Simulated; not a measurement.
`CB(C)[SiH3]` + `N[SiH](O)S` → `N[SiH](O)S[SiH3]` + `CBC`  (cleavage of the Si–B bond)

Program: an electronic-structure code. Geometries: PBE0-D4/def2-TZVP. ΔE: electronic, gas phase. CCSD(T)/CBS is the MP2 limit (def2-TZVPP, def2-QZVPP) plus CCSD(T) − MP2 in def2-TZVPP, frozen cores. Functionals use def2-TZVPP. B3LYP here is the variant with VWN-RPA as its local correlation; programs differ in this. HSE06 is defined as in plane-wave codes. One conformer a species, not always the lowest.

`CB(C)[SiH3]`:

Cartesian coordinates in Å:
```
C -1.005 -1.282 0.245
B -0.176 0.003 -0.068
C -0.744 1.106 -1.015
Si 1.674 0.190 0.751
H -0.426 -2.171 0.505
H -1.578 -1.024 1.151
H -1.746 -1.532 -0.520
H -0.463 2.127 -0.748
H -0.265 0.921 -1.991
H -1.823 1.049 -1.183
H 2.628 -0.648 -0.038
H 2.209 1.582 0.757
H 1.714 -0.322 2.152
```

`N[SiH](O)S`:

Z-matrix (Å, degrees):
```
Si
O 1 1.644
S 1 2.137 2 105.1
N 1 1.696 2 112.5 3 -119.7
H 1 1.483 2 110.7 3 120.7
H 2 0.959 1 117.6 3 -57.1
H 3 1.344 1 94.0 2 174.4
H 4 1.007 1 120.6 2 -81.2
H 4 1.007 1 120.9 2 68.7
```

`N[SiH](O)S[SiH3]`:

```xyz
12

N     0.739   -0.421    2.339
Si    0.167   -0.515    0.739
O     1.379   -0.418   -0.368
S    -1.110    1.115    0.240
Si   -1.023    0.940   -1.891
H     1.156    0.420    2.704
H     0.293   -0.962    3.062
H    -0.552   -1.809    0.644
H     2.063   -1.089   -0.313
H    -1.104   -0.484   -2.302
H     0.204    1.555   -2.449
H    -2.212    1.668   -2.404
```

`CBC`:

Z-matrix (Å, degrees):
```
C
B 1 1.558
H 1 1.093 2 113.7
H 1 1.102 2 105.5 3 114.6
H 1 1.092 2 115.1 3 -128.0
C 2 1.557 1 123.5 3 143.0
H 2 1.204 1 118.3 3 -36.9
H 6 1.102 2 105.4 1 -101.6
H 6 1.093 2 113.8 1 143.8
H 6 1.093 2 115.0 1 15.7
```

(1) Is it downhill or uphill in electronic energy at CCSD(T)/CBS, and by how much? (Best estimate.)

(2) What do these levels give: LDA (SPW92), B3LYP-D4, HSE06-D4, BHLYP-D4, PBE, CCSD/def2-SVP? (Estimate.)

Largest T1 diagnostic among the species: 0.011.

## Answers

(1) The calculation gave: Downhill: ΔE = -19.8 kcal/mol.

(2) The calculation gave: LDA (SPW92) -16.5, B3LYP-D4 -19.3, HSE06-D4 -18.6, BHLYP-D4 -20.9, PBE -16.9, CCSD/def2-SVP -17.9 kcal/mol.

Leaving LDA and LC-ωPBE aside and taking each functional with its dispersion term where it has one, the values, not all of them listed here, spread over 3.6 kcal/mol, from BHLYP-D4 to PBE-D4. The D4 term adds −0.8 kcal/mol with B3LYP and −0.4 kcal/mol with PBE0; it sums over pairs of atoms, weighted by their polarisabilities, and B3LYP, whose exchange is more repulsive, gets the larger term. At CCSD(T), def2-SVP lies +2.1 kcal/mol from the extrapolated value and def2-TZVPP +0.8 kcal/mol.

Wall-clock times of runs on species here (9 to 13 atoms): PBE-D4/def2-TZVPP single point (4 runs), 1.9 to 3.6 s each; LC-wPBE/def2-TZVPP single point (2 runs), 3.1 to 3.7 s each; BHLYP-D4/def2-TZVPP single point (4 runs), 2.2 to 4.3 s each; B3LYP-D4/def2-TZVPP single point (4 runs), 3.5 to 6.5 s each; PBE0-D4/def2-TZVP relaxation (4 runs), 31 to 78 s each; PBE0-D4/def2-TZVP vibrational analysis (4 runs), 88 s to 2.8 min each. They ran on 2 to 4 threads of Arm Neoverse V1 or Arm Neoverse V2 (where recorded). Some hosts were shared, and the program was a development build.
